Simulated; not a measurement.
A set of 12 reactions (ligand exchange), with CCSD(T)/CBS values in kJ/mol:

```json
{"reaction": "`F[SiH]([AlH2])[AlH][Cl]` + `N=C=CO` → `N=C=C[O][AlH2]` + `F[SiH2][AlH][Cl]`", "ΔE": "-121.7"}
{"reaction": "`[NH2][AlH][CH2]Cl` + H₂Se → `Cl[CH2][AlH][SeH]` + NH₃", "ΔE": "-30.5"}
{"reaction": "`[NH2][In]([SH])[Br]` + HBr → `[NH2][In]([Br])[Br]` + H₂S", "ΔE": "-42.9"}
{"reaction": "`COB(C)S` + NH₃ → `CB(N)S` + CH₃OH", "ΔE": "23.7"}
{"reaction": "`C=CN([SiH3])[SiH2]Cl` + `O[SiH2]S` → `O[SiH2]S[SiH2]Cl` + `C=CN[SiH3]`", "ΔE": "-12.3"}
{"reaction": "`C=CN([SiH3])[SiH2]Cl` + `N[SiH](O)Cl` → `N[SiH](Cl)O[SiH3]` + `C=CN[SiH2]Cl`", "ΔE": "-64.2"}
{"reaction": "`B[CH]([GaH2])CO` + `C[Si](O)(O)O` → `BO[Si](C)(O)O` + `OC[CH2][GaH2]`", "ΔE": "-72.7"}
{"reaction": "`BC[SiH3]` + `CNBN` → `BNBNC` + `C[SiH3]`", "ΔE": "-103.1"}
{"reaction": "`N[SiH](Cl)[Si](N)(Cl)Cl` + CH₃OH → `CO[SiH](N)Cl` + `N[SiH](Cl)Cl`", "ΔE": "-111.0"}
{"reaction": "`[NH2][GeH2][O]BF` + `BO` → `BOBF` + `[NH2][GeH2][OH]`", "ΔE": "42.5"}
{"reaction": "`C=NB[SiH3]` + `C=CN[SiH2]Cl` → `C=CN([SiH3])[SiH2]Cl` + `BN=C`", "ΔE": "-44.3"}
{"reaction": "`B[SiH2]F` + CH₃OH → `B[SiH2]OC` + H–F", "ΔE": "37.9"}
```

Computed with an electronic-structure code on PBE0-D4/def2-TZVP structures; ΔE is electronic, products minus reactants. CCSD(T)/CBS adds triple-zeta CCSD(T) − MP2 to the extrapolated MP2 energy (def2 sets, frozen cores). This one scheme is used for every species. Functionals use def2-TZVPP. B3LYP here is the variant with VWN-RPA as its local correlation; programs differ in this. def2 core potentials past Kr. For Br, Ga, Ge, In, Se outer-core shells are correlated without core-valence functions, which leaves a few kJ/mol of doubt a bond. Scalar relativity is left out up to krypton. One conformer a species, not always the lowest. Close contacts that the SMILES don't draw, and that count in the energies: Cl···Al 2.51 Å in `F[SiH]([AlH2])[AlH][Cl]`; Cl···Al 2.70 Å in `[NH2][AlH][CH2]Cl`; O···Ga 2.13 Å in `B[CH]([GaH2])CO`; Ga···O 2.21 Å in `OC[CH2][GaH2]`.

**Question.** Give the mean, mean absolute and largest difference (level minus CCSD(T)/CBS, kJ/mol) for: PBE-D4, r2SCAN-D4, PBE0-D4, B3LYP-D4, ωB97X-V, ωB97M-V, B2PLYP, PBE, r2SCAN, PBE0, SCS-MP2/def2-TZVPP, CCSD/def2-TZVPP, CCSD(T)/def2-TZVPP, MP2/CBS(def2). (Estimate.)

**Answer.** The program gave:
| level | mean | mean absolute | largest |
| --- | --- | --- | --- |
| PBE-D4 | 7.6 | 10.5 | 31.7 |
| r2SCAN-D4 | 2.6 | 4.8 | 12.1 |
| PBE0-D4 | 4.5 | 7.5 | 23.8 |
| B3LYP-D4 | -0.1 | 4.4 | 7.3 |
| ωB97X-V | 0.5 | 2.9 | 6.2 |
| ωB97M-V | 0.6 | 2.6 | 6.9 |
| B2PLYP | -1.7 | 5.7 | -12.6 |
| PBE | 6.8 | 10.8 | 30.0 |
| r2SCAN | 2.3 | 5.0 | 14.1 |
| PBE0 | 3.8 | 7.9 | 21.4 |
| SCS-MP2/def2-TZVPP | -2.6 | 4.9 | -17.5 |
| CCSD/def2-TZVPP | -1.0 | 3.6 | -8.7 |
| CCSD(T)/def2-TZVPP | 0.8 | 2.2 | 5.4 |
| MP2/CBS(def2) | -1.8 | 3.2 | -8.8 |

The largest T1 diagnostic in the set is 0.017, for `C=NB[SiH3]` (customary mark 0.02).

CCSD(T)/CBS is a level of theory with its own doubt, and the functionals carry their triple-zeta basis error, so these figures describe this set and don't rank the functionals.

Wall-clock times of runs on species here (2 to 14 atoms): PBE-D4/def2-TZVPP single point (42 runs), 0.2 to 6.5 s each on 2 to 4 threads, plus one NVIDIA H100 GPU for 5 of the runs; r2SCAN-D4/def2-TZVPP single point (42 runs), 0.45 to 13 s each on 2 to 4 threads, plus one NVIDIA H100 GPU for 5 of the runs; wB97X-V/def2-TZVPP single point (42 runs), 0.4 to 19 s each on 2 to 4 threads, plus one NVIDIA H100 GPU for 5 of the runs; B97M-V/def2-TZVPP single point (36 runs), 0.45 to 20 s each on 2 to 4 threads, plus one NVIDIA H100 GPU for one of the runs; PBE0-D4/def2-TZVP relaxation (42 runs), 0.6 to 97 s each on 2 to 4 threads, plus one NVIDIA H100 GPU for 7 of the runs; PBE0-D4/def2-TZVP vibrational analysis (36 runs), 1.2 s to 7.3 min each on 2 to 4 threads, plus one NVIDIA H100 GPU for 2 of the runs. They ran on various AMD EPYC, Arm Neoverse and Intel Xeon processors (where recorded). Some hosts and some GPUs were shared, and the program was a development build.
